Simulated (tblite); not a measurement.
C₄H₁₀FSe (charge +1).
Structure used (GFN2-xTB), in Å, numbered top down from 1:
```
atom  x, y, z in Å
C1    -0.9292    1.6392    0.2296
Se2   -0.4080    0.0101   -0.6680
C3    -1.8683   -1.1144   -0.0867
C4     0.9642   -0.6691    0.5767
C5     2.2976   -0.1076    0.1022
F6     2.0352    1.1561   -0.3858
H7    -1.8149    2.0297   -0.2707
H8    -1.1468    1.4360    1.2771
H9    -0.1194    2.3605    0.1358
H10   -1.6958   -2.1284   -0.4408
H11   -2.7904   -0.7424   -0.5286
H12   -1.9428   -1.1027    0.9989
H13    0.9558   -1.7589    0.5552
H14    0.7055   -0.3122    1.5761
H15    2.7239   -0.6804   -0.7260
H16    3.0256   -0.0066    0.9112
```

Computed values, GFN2-xTB/tblite, gas phase, harmonic and unscaled. This tight-binding method is rough: wavenumbers can miss measured ones by several per cent, in bad cases by 10 to 20. One conformer, not necessarily the lowest.

Harmonic wavenumbers (cm⁻¹): 72.0, 111.4, 141.1, 155.7, 172.8, 191.1, 220.3, 234.3, 429.2, 580.4, 588.9, 601.2, 771.5, 834.4, 866.9, 872.8, 918.8, 950.3, 971.9, 1040.4, 1125.1, 1157.1, 1201.2, 1290.0, 1293.3, 1300.3, 1372.8, 1387.7, 1394.0, 1397.2, 1411.1, 1431.0, 2958.0, 2972.2, 2978.7, 2993.6, 2995.7, 3007.8, 3009.3, 3023.3, 3026.2, 3029.9.

A = 4077, B = 1686, C = 1422 MHz; mass 156.993 u (most abundant isotopes); point group C1, symmetry number 1.

**Question.** Zero-point energy?

**Answer.** ½Σν̃ = 28240 cm⁻¹ = 337.83 kJ/mol.

**Question.** Give the ideal-gas entropy at 298.15 K and 1 bar in the rigid-rotor, harmonic-oscillator model (classical rotation).

**Answer.** Translation 171.91, rotation 116.69, vibration 104.24: S = 392.8 J/(mol K).

**Question.** And Cp and H(298.15 K) − H(0)?

**Answer.** Cp = 139.66 J/(mol K), of which vibrations give 106.41 (their classical limit is 42 R = 349.2); H(298.15 K) − H(0) = 26.65 kJ/mol without the zero-point energy, 16.74 from vibrations.

**Question.** How do the functions run with temperature in this model?

**Answer.** 
```
T (K)  S (J/(mol K))  Cp (J/(mol K))  H − H(0) (kJ/mol)  G − H(0) (kJ/mol)  ln q(vib)
  150          315.0            93.5               9.47             -37.77       2.32
  250          369.7           123.8              20.31             -72.11       4.69
  400          438.5           172.3              42.56            -132.84       8.06
  600          518.6           222.9              82.40            -228.75      12.35
  900          619.1           272.6             157.31            -399.92      18.31
```

q(vib) and H(0) count from the zero-point level.

**Question.** Which modes carry the vibrational entropy at 298.15 K?

**Answer.** 72.0 cm⁻¹: 17.15; 111.4 cm⁻¹: 13.57; 141.1 cm⁻¹: 11.67; 155.7 cm⁻¹: 10.88; 172.8 cm⁻¹: 10.06; 191.1 cm⁻¹: 9.28 J/(mol K); the other 36 give 31.63 together.

**Question.** Blend soft modes into free rotors: weight 1/[1 + (100 cm⁻¹/ν̃)⁴] for the oscillator and the rest for a rotor with moment μB/(μ + B), μ = h/(8π²ν), B = 10⁻⁴⁴ kg m². What vibrational entropy results?

**Answer.** 100.07 J/(mol K) in place of 104.24, which changes −T·S at 298.15 K by +1.24 kJ/mol.

**Question.** What must be added to the electronic energy to get the Gibbs energy at 298.15 K and 1 bar?

**Answer.** ZPE + [H(298.15 K) − H(0)] − T·S = 337.83 + 26.65 − 117.13 = 247.35 kJ/mol.

Hindered rotation and anharmonicity are outside this model. Other conformers, if any are populated, would add a mixing term that is left out. The structure is chiral; the term R ln 2 for an equal mix with its mirror image is left out.
